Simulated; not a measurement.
Pulling on the Be1–Br3 bond in BeBrCl (SMILES [Cl][Be][Br]) (multiplicity 1 held, fragments rigid). Energies count from the point at 1.957 Å.
Geometry at that point (charge 0, multiplicity 1):
```xyz
3

Be     0.00000     0.00000    -0.67601
Cl     0.00000     0.00000    -2.47867
Br     0.00000     0.00000     1.28118
```

```csv
level,energy at R = 6.263 Å (eV),cost
U-HF/def2-TZVPPD,3.843,-
R-PBE/def2-TZVPPD,5.301,×1
R-B3LYP/def2-TZVPPD,5.662,×1
R-wB97X-V/def2-TZVPPD,6.951,×2
U-wB97X-V/def2-TZVPPD,5.007,-
R-MP2/def2-TZVPPD,5.857,-
R-SCS-MP2/def2-TZVPPD,5.631,-
U-SCS-MP2/def2-TZVPPD,4.822,-
R-CCSD/def2-TZVPPD,5.487,-
U-CCSD/def2-TZVPPD,4.723,-
U-CCSD(T)/def2-TZVPPD,4.797,-
"SC-NEVPT2 on CASSCF(6,4)/def2-TZVPPD",4.866,-
"FIC-MRCISD on CASSCF(6,4)/def2-TZVPPD",4.671,-
"FIC-MRCISD+Q on CASSCF(6,4)/def2-TZVPPD",4.763,-
```

The rows run from 3.843 (U-HF/def2-TZVPPD) to 6.951 eV (R-wB97X-V/def2-TZVPPD). In def2-TZVPPD the value moves U-HF 3.843, U-CCSD 4.723, U-CCSD(T) 4.797, a shift of 0.954 from U-HF to U-CCSD(T). R-CCSD (5.487 eV) ends too high, above U-CCSD and the multireference rows (4.671 to 4.866 eV): this is a failure of coupled cluster on a closed-shell reference at so long a bond, not the bond's true energy.

Restricted levels (R-, RO-) in cc, def2 and unpolarised 6-31G sets keep to the state of the molecule at rest. Unrestricted levels (U-) break spin symmetry where that is lower. Active spaces are followed from a long bond inwards. Levels need not reach the same state.

Correlated levels freeze the cores. Filled d and f shells under p-block atoms count as core.

Doubts at one or more of the structures used: a spin-contaminated determinant (U-HF/def2-TZVPPD, U-wB97X-V/def2-TZVPPD, U-SCS-MP2/def2-TZVPPD, U-CCSD/def2-TZVPPD, U-CCSD(T)/def2-TZVPPD); a restricted determinant that unrestricted orbitals would lower (R-PBE/def2-TZVPPD, R-B3LYP/def2-TZVPPD, R-wB97X-V/def2-TZVPPD, R-MP2/def2-TZVPPD, R-SCS-MP2/def2-TZVPPD, R-CCSD/def2-TZVPPD); other coupled-cluster roots lie near (R-CCSD/def2-TZVPPD); T1 above 0.05 (R-CCSD/def2-TZVPPD); active orbitals that take no part (SC-NEVPT2 on CASSCF(6,4)/def2-TZVPPD, FIC-MRCISD on CASSCF(6,4)/def2-TZVPPD, FIC-MRCISD+Q on CASSCF(6,4)/def2-TZVPPD).

Run with an electronic-structure code (Gaussian orbitals). Each number belongs to the level named beside it.

Costs are rough ratios of core time to R-PBE/def2-TZVPPD (about 4 s over the structures, on one shared machine); a dash marks a level with no comparable run of its own.

The program is a code for electronic structure.
